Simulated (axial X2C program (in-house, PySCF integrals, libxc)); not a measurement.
## Ω levels of EsH from open-shell CI on f11 s1

Calculated with an axial X2C code built on PySCF integrals: two-component X2C with atomic mean-field Coulomb and Gaunt terms, basis Es dyall-v3z, H dyall-v3z (cores contracted in-house). Orbitals come from Hartree–Fock averaged over the configuration Es f11 s1; CI then distributes these electrons over the f, s shells of Es.

R = 2.134 Å (near the minimum of the configuration average).

Active spinors (ω > 0):

| shell | ω | ε (eV) | character |
| --- | --- | --- | --- |
| f | 5/2 | -8.51 | 100% Es f |
| f | 3/2 | -8.40 | 100% Es f |
| f | 1/2 | -8.32 | 100% Es f |
| f | 7/2 | -6.71 | 100% Es f |
| f | 5/2 | -6.61 | 100% Es f |
| f | 3/2 | -6.54 | 100% Es f |
| f | 1/2 | -6.47 | 99% Es f |
| s | 1/2 | -2.47 | 63% Es s, 25% Es p, 8% Es d |

Lowest levels of this model:

| Ω | energy (cm⁻¹) | g∥ | μ (D) | configuration |
| --- | --- | --- | --- | --- |
| 0 | 0 | 0.00 | -3.30 | 100% f11 s1 |
| 1 | 13 | 2.50 | -3.29 | 100% f11 s1 |
| 2 | 52 | 5.00 | -3.29 | 100% f11 s1 |
| 3 | 115 | 7.50 | -3.28 | 100% f11 s1 |
| 4 | 202 | 9.98 | -3.27 | 100% f11 s1 |
| 5 | 310 | 12.46 | -3.28 | 100% f11 s1 |
| 6 | 443 | 14.93 | -3.28 | 100% f11 s1 |
| 7 | 601 | 17.39 | -3.28 | 100% f11 s1 |
| 8 | 786 | 19.84 | -3.23 | 100% f11 s1 |
| 0 | 1022 | 0.00 | -3.30 | 100% f11 s1 |
| 1 | 1050 | 2.28 | -3.30 | 100% f11 s1 |
| 2 | 1126 | 4.56 | -3.29 | 100% f11 s1 |
| 3 | 1227 | 6.83 | -3.28 | 100% f11 s1 |
| 4 | 1331 | 9.10 | -3.28 | 100% f11 s1 |
| 5 | 1428 | 11.39 | -3.29 | 100% f11 s1 |
| 6 | 1548 | 13.69 | -3.29 | 100% f11 s1 |
| 7 | 1791 | 15.98 | -3.23 | 100% f11 s1 |
| 5 | 10533 | 12.22 | -3.31 | 100% f11 s1 |
| 4 | 10677 | 9.21 | -3.30 | 100% f11 s1 |
| 0 | 10730 | 0.00 | -3.28 | 100% f11 s1 |
| 1 | 10744 | 2.53 | -3.28 | 100% f11 s1 |
| 2 | 10784 | 5.04 | -3.27 | 100% f11 s1 |
| 3 | 10808 | 7.24 | -3.27 | 100% f11 s1 |
| 3 | 10951 | 6.41 | -3.29 | 100% f11 s1 |
| 4 | 10980 | 9.49 | -3.27 | 100% f11 s1 |
| 2 | 11069 | 3.63 | -3.28 | 100% f11 s1 |
| 5 | 11077 | 11.88 | -3.26 | 100% f11 s1 |
| 0 | 11080 | 0.00 | -3.28 | 100% f11 s1 |
| 1 | 11090 | 1.85 | -3.28 | 100% f11 s1 |
| 6 | 11168 | 14.31 | -3.27 | 100% f11 s1 |

g∥ is the magnitude of 2⟨Lz + ge Sz⟩ for the +Ω component. μ is positive if the H end is positive.

This point took 0.7 s on 1 thread of AMD EPYC 9B45 (Zen 5), on a shared host.

There is no dynamic correlation: spin–orbit spacings and, for f shells, spacings inside one term are the most reliable numbers, splittings between terms come out too wide, and energies between configurations are not reliable, so the lowest level need not be the ground state of the molecule. At most 4 roots were kept for each Ω > 0 (twice that for Ω = 0) within 2.2 eV of the lowest, so higher up levels can be missing between those listed; levels with Ω > 0 are doubly degenerate and listed once, Ω = 0 levels singly.
